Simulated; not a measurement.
**1,2-elimination**

Start structure (C$_{2}$H$_{7}$BO, closed shell), relaxed at PBE0-D4/def2-TZVP:

```json
{"atom": "B1", "x (Å)": "-0.4819", "y (Å)": "1.0458", "z (Å)": "0.4798"}
{"atom": "C2", "x (Å)": "0.5151", "y (Å)": "0.0032", "z (Å)": "-0.1383"}
{"atom": "C3", "x (Å)": "0.0360", "y (Å)": "-1.4454", "z (Å)": "-0.0620"}
{"atom": "O4", "x (Å)": "-0.7148", "y (Å)": "2.2674", "z (Å)": "-0.0570"}
{"atom": "H5", "x (Å)": "-0.2272", "y (Å)": "2.4197", "z (Å)": "-0.8721"}
{"atom": "H6", "x (Å)": "-1.0801", "y (Å)": "0.8134", "z (Å)": "1.4963"}
{"atom": "H7", "x (Å)": "0.7877", "y (Å)": "0.2627", "z (Å)": "-1.1697"}
{"atom": "H8", "x (Å)": "1.4459", "y (Å)": "0.0990", "z (Å)": "0.4418"}
{"atom": "H9", "x (Å)": "-0.2093", "y (Å)": "-1.7224", "z (Å)": "0.9661"}
{"atom": "H10", "x (Å)": "0.7934", "y (Å)": "-2.1446", "z (Å)": "-0.4237"}
{"atom": "H11", "x (Å)": "-0.8650", "y (Å)": "-1.5989", "z (Å)": "-0.6615"}
```

The step: C₂H₇BO ([CH3][CH2][BH][OH]) → BHO ([BH][O]) + C₂H₆ (CC); bonds formed: C2–H5; bonds broken: B1–C2, O4–H5. Basis: def2-TZVPP and def2-QZVPP; cores frozen in the correlated methods. Extrapolation: Hartree–Fock as exp(−7.88 √X), correlation as X^−2.97. Energies below are by CCSD(T) at an estimated basis limit (MP2 extrapolated from triple and quadruple zeta, plus CCSD(T) − MP2 in triple zeta).

Question: What are the electronic barrier and the energy of the step, from the start structure to the end structure? (An estimate is asked for; the value comes from the calculation.)

Answer: Computed: Barrier 62.23 kcal/mol; step energy 9.03 kcal/mol (uphill); reverse barrier, their difference, 53.21 kcal/mol. Barrier and step energy count from the start structure, the reverse barrier from the end structure.

The saddle point: One imaginary mode of 1545i cm⁻¹.
```tsv
pair	start (Å)	saddle (Å)	end (Å)
C2–H5	2.63	1.34	1.09
B1–C2	1.57	1.80	3.49
O4–H5	0.96	1.37	3.33
```

Zero-point energy (harmonic, PBE0-D4): ZPE is 58.41 kcal/mol at the start and 54.81 kcal/mol at the saddle, so the barrier goes from 62.23 to 58.63 kcal/mol.

T1 diagnostic: at most 0.016.

Labels in which every atom is bracketed show which atoms are joined, not bond orders.

For scale, one of the runs: CCSD(T)/def2-TZVPP, 222 basis functions, launched by `dft run in.yaml --threads 4 --pin off --events-out ev --progress --plain --max-ram 9574MiB`. Time: 44 s of wall clock on 4 CPU threads of an Arm Neoverse V2; the host was shared. Peak host memory: 3.7 GiB.
